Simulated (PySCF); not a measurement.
Work out the structure from these simulated measurements.

Elements present: C, F, H and Si. Monoisotopic mass: 141.9902 u.

| Property | Result |
| --- | --- |
| NMR, other nuclei | isotropic shieldings of nuclei other than C and H, by class: 395 (1 F), 440 (1 F), 337 (1 Si), 338 (1 Si), 431 (1 Si) ppm [GIAO PBE0/pcSseg-1] |
| 1H NMR | chemical shifts (computed TMS as zero) by class: 5.75 (2 H), 5.36 (2 H), 4.12 (2 H), 0.24 (2 H) ppm [GIAO PBE0/pcSseg-1] |
| Polarisability | 91.9 au [PBE0/def2-SVPD] |
| Rotational structure | rotational constants A, B, C: 2.539, 1.023, 0.852 GHz [GFN2-xTB] |
| UV, strongest line | among the 8 lowest singlet transitions: S3 at 7.20 eV (172 nm, f = 0.055) [TDDFT PBE0/def2-SVPD] |
| Triplet | lowest triplet excitation (Tamm–Dancoff): 5.59 eV [TDA PBE0/def2-SVPD] |
| 13C NMR | chemical shifts (computed TMS as zero) by class: -6.8 (1 C) ppm [GIAO PBE0/pcSseg-1] |

Gas-phase values; electronic properties from PySCF, density fitting. Levels stand in brackets. Isolated species at its GFN2-xTB geometry (one conformer only). Each NMR value is the plain mean over a class of atoms that symmetry, rotation or inversion makes alike.

Task: Which formula fits the mass and the elements?

Result: CH8F2Si3 (calculated 141.9902). No other formula that holds each of these elements comes within 0.0003 u with a fitting electron parity and a possible valence count.

Task: What is the compound? Reason from the data.

Result: Numbering: `[F:1][SiH2:2][CH2:3][SiH2:4][SiH2:5][F:6]`. Its formula, CH8F2Si3, gives 0 degrees of unsaturation, so no ring and no π bond. The one carbon: sp3 carbon bound to silicon [C3] (-6.8 ppm). Hydrogen classes from least to most shielded: 2 H on a fluorine-bound silicon, Si5 (5.75 ppm), 2 H on a fluorine-bound silicon, Si2 (5.36 ppm), 2 H on an SiH2 silicon, Si4 (4.12 ppm), 2 H on an sp3 carbon bound to silicon, C3 (0.24 ppm, a mean of values up to 0.9 ppm apart in this geometry). The other shieldings belong to: 395 ppm, silicon-bound fluorine [F1]; 440 ppm, silicon-bound fluorine [F6]; 337 ppm, fluorine-bound silicon [Si5]; 338 ppm, fluorine-bound silicon [Si2]; 431 ppm, SiH2 silicon [Si4]. The optimised geometry has point group C1 and is an asymmetric top. Structure: `F[SiH2]C[SiH2][SiH2]F`. Computed isomers that give other values at the same levels: `C[Si@](F)([SiH3])[SiH2]F` (13C chemical shifts (computed TMS as zero) by class: 5.0 (1 C) ppm); `FC(F)[SiH]([SiH3])[SiH3]` (13C chemical shifts (computed TMS as zero) by class: 129.7 (1 C) ppm); `F[SiH](F)C[SiH2][SiH3]` (1H chemical shifts (computed TMS as zero) by class: 5.19 (1 H), 4.23 (2 H), 3.60 (3 H), 0.13 (2 H) ppm). The assignments are read from this structure; whether some other isomer fits the data as well wasn't checked.

Shape of the structure used: `[F:1][SiH2:2][CH2:3][SiH2:4][SiH2:5][F:6]`: F1–Si2–C3–Si4 -53°, Si2–C3–Si4–Si5 68°, C3–Si4–Si5–F6 57°.

Wall times with 14 atoms in the input: PBE0/pcSseg-1 NMR shielding (4 runs), 19 to 35 s each; TDDFT PBE0/def2-SVPD, 34 s. They ran on one thread of Arm Neoverse N1 or Arm Neoverse V2. The times give a sense of scale, and aren't a controlled comparison. The hosts were shared with other jobs, which can slow a run.
